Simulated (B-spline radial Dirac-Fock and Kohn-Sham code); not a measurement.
## Scattering functions of Mt¹⁰⁴⁺

System: Mt¹⁰⁴⁺ in the configuration [He] 2s2 2p1 (predicted ground configuration).

Input of the calculation (task.json; shells as n, l, electrons):

```json
{"items": [{
  "Z": 109,
  "q": 104,
  "cfg": [[1, 0, 2], [2, 0, 2], [2, 1, 1]],
  "A": 277,
  "rrms": 6.0196,
  "do": ["scatter"],
  "s": [0.0, 0.05, 0.06, 0.07, 0.08, 0.1, 0.12, 0.14, 0.17, 0.21, 0.24, 0.29, 0.35, 0.42, 0.5, 0.6, 0.71, 0.85, 1.01, 1.21, 1.45, 1.73, 2.07],
  "pz": [0, 0.1, 0.14, 0.2, 0.28, 0.4, 0.57, 0.81, 1.1, 1.6, 2.3, 3.2, 4.6, 6.5, 9.2, 13.0, 19.0, 26.0, 37.0, 53.0, 74.0],
  "hv_scatter": [2000, 5000, 8047.8, 17479.3, 50000, 100000, 200000, 1000000]
}]}
```

Launch: `python xray_run.py task.json out`

Calculated with a radial finite-basis atomic code, using Dirac-Fock densities. f₀ is the Fourier transform of the spherical electron density, S the Waller-Hartree incoherent function, and s = sin θ/λ.

```csv
s (Å⁻¹),f₀,S
0,5.000,0.000
0.05,5.000,0.000
0.06,5.000,0.000
0.07,5.000,0.000
0.08,5.000,0.001
0.1,5.000,0.001
0.12,4.999,0.001
0.14,4.999,0.002
0.17,4.999,0.002
0.21,4.998,0.004
0.24,4.997,0.005
0.29,4.996,0.007
0.35,4.994,0.010
0.42,4.992,0.014
0.5,4.988,0.020
0.6,4.983,0.029
0.71,4.976,0.040
0.85,4.966,0.057
1.01,4.952,0.080
1.21,4.931,0.115
1.45,4.901,0.163
1.73,4.860,0.230
2.07,4.802,0.324
```

f₀ starts at the number of electrons, 5. The sum of ⟨r²⟩ over the electrons is 0.006502 bohr².
